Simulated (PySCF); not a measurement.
Finite-field polarisability of Si⁺ (silicon, charge +1)

[Ne] 3s2 3p1, 2P determinant. Calculation: PySCF 2.14, in dyall-av2z (13s9p2d, 50 functions); the non-relativistic Hamiltonian (point nucleus). Frozen: [Ne]. Energy changes in a uniform field (μhartree):

```
axis  F (au)        HF       MP2      CCSD   CCSD(T)
   x  0.0032   -98.571   -94.787   -92.400   -92.336
   x  0.0064  -394.319  -379.189  -369.641  -369.383
   y  0.0031   -99.930   -96.771   -93.816   -93.749
   y  0.0062  -399.958  -387.333  -375.519  -375.249
```

By symmetry the remaining axis equals x.

(1) Derive α along x at CCSD(T) from the two fields.

(2) And the mean polarisability at each level?

A double-zeta set is small for polarisabilities.

## Answers

(1) With ΔE = −αF²/2 − γF⁴/24, α = −(16 ΔE(F) − ΔE(2F))/(6F²) = 18.03 bohr³.

(2) The components xx, yy, zz at CCSD(T) are 18.03, 19.51, 18.03, the third axis being equal by symmetry to one of the two computed. Means: HF 19.77, MP2 19.05, CCSD 18.54, CCSD(T) 18.52 bohr³.
